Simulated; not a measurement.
Reactions of CH$_{3}$Cl$_{2}$In (`[CH3][In]([Cl])[Cl]`).

Program: an electronic-structure code. Geometries: PBE0-D4/def2-TZVP. ΔE: electronic, gas phase. CCSD(T)/CBS adds triple-zeta CCSD(T) − MP2 to the extrapolated MP2 energy (def2 sets, frozen cores). This one scheme is used for every species, atoms too. Functionals use def2-TZVPP. No spin–orbit coupling; open shells (•) take unrestricted orbitals. Spin–orbit coupling would lower the free atoms: a little for C, Cl; strongly for In. def2 core potentials past Kr. Bonds to Ge, I, In are less sure, by a few kJ/mol each and by 10 to 20 or more in all where they break to atoms, as the def2 sets lack core-valence functions. Scalar relativity is left out up to krypton. Each species was taken in one conformer, which may not be the lowest.

```tsv
reaction	ωB97M-V (kJ/mol)	PBE0-D4 (kJ/mol)	CCSD/CBS(def2) (kJ/mol)	CCSD(T)/CBS(def2) (kJ/mol)
`[CH3][In]([Cl])[Cl]` + `O[SiH](F)O[SiH2]Cl` → `CO[SiH](F)O[SiH2]Cl` + `[Cl][InH][Cl]`	91	92	97	100
`[CH3][In]([Cl])[Cl]` → C• + 2 Cl• + 3 H• + In•	2202	2194	2168	2204
`[CH3][In]([Cl])[Cl]` + `C[O][GeH]([OH])[OH]` → `C[O][GeH]([OH])[O]C` + `[Cl][InH][Cl]`	87	89	94	95
`[CH3][In]([Cl])[Cl]` + H–F → `[CH3][In]([F])[Cl]` + HCl	54	60	59	58
`[CH3][In]([Cl])[Cl]` + H₂ → `[Cl][InH][Cl]` + CH₄	-36	-36	-34	-29
`[CH3][In]([Cl])[Cl]` + CH₃SH → `C[S][In]([Cl])[Cl]` + CH₄	-91	-95	-92	-94
`[CH3][In]([Cl])[Cl]` + HI → `[CH3][In]([Cl])[I]` + HCl	-26	-30	-33	-33
`[CH3][In]([Cl])[Cl]` + `N=C=O` → `O=C=[N][In]([Cl])[Cl]` + CH₄	-54	-51	-61	-60
`[CH3][In]([Cl])[Cl]` → `[CH2]` (triplet) + `[Cl][InH][Cl]`	471	466	462	474
`[CH3][In]([Cl])[Cl]` + HCl → `[Cl][In]([Cl])[Cl]` + CH₄	-111	-111	-111	-109
```

Largest T1 diagnostic: 0.018, for `N=C=O`.

Wall times of runs on species here (2 to 14 atoms): PBE0-D4/def2-TZVPP single point (19 runs), 0.05 to 4.4 s each on 2 to 4 threads, plus one NVIDIA H100 GPU for 2 of the runs; PBE0-D4/def2-TZVP vibrational analysis (17 runs), 0.15 s to 3.4 min each on 2 to 4 threads. They ran on various AMD EPYC, Arm Neoverse and Intel Xeon processors (where recorded). Some hosts and some GPUs were shared with other jobs. The program was a development build.
